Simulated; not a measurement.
Reaction (ligand exchange at a Ge–S bond): `C[S][GeH]([F])[Cl]` + NH₃ → `[NH2][GeH]([F])[Cl]` + CH₃SH

Calculated with an electronic-structure code (gas phase, PBE0-D4/def2-TZVP geometries, no zero-point term in ΔE). CBS: MP2 limit from def2 TZ/QZ plus the TZ coupled-cluster correction, frozen cores. This one scheme is used for every species. Functionals use def2-TZVPP. For Ge outer-core shells are correlated without core-valence functions, which leaves a few kJ/mol of doubt a bond. Scalar relativity is left out up to krypton. Each species was taken in one conformer, which may not be the lowest.

**Question.** Is it downhill or uphill in electronic energy at CCSD(T)/CBS, and by how much? (Best estimate.)

**Answer.** The program gave: Uphill: ΔE = +28.0 kJ/mol.

**Question.** What do these levels give: r2SCAN0-D4, ωB97X-V, HF/def2-SVP, CCSD/def2-SVP, CCSD(T)/def2-SVP, HF/CBS(def2)? (An estimate is asked.)

**Answer.** The program gave: r2SCAN0-D4 29.6, ωB97X-V 24.1, HF/def2-SVP 9.2, CCSD/def2-SVP 14.5, CCSD(T)/def2-SVP 16.6, HF/CBS(def2) 12.2 kJ/mol.

Largest T1 diagnostic among the species: 0.011.

From PBE to PBE0 (25 % exact exchange), in def2-TZVPP and without D4, ΔE moves by −3.1 kJ/mol. Leaving LDA and LC-ωPBE aside and taking each functional with its dispersion term where it has one, the values, not all of them listed here, spread over 14.8 kJ/mol, from CAM-B3LYP-D4 to revPBE-D4.

Wall times of runs on species here (4 to 9 atoms): LC-wPBE/def2-TZVPP single point (3 runs), 0.4 to 2.9 s each; PBE0-D4/def2-TZVP vibrational analysis (4 runs), 7.5 s to 4.4 min each. They ran on 2 to 4 threads of various AMD EPYC, Arm Neoverse and Intel Xeon processors (where recorded). Some hosts were shared, so the times are rough. The program was a development build.
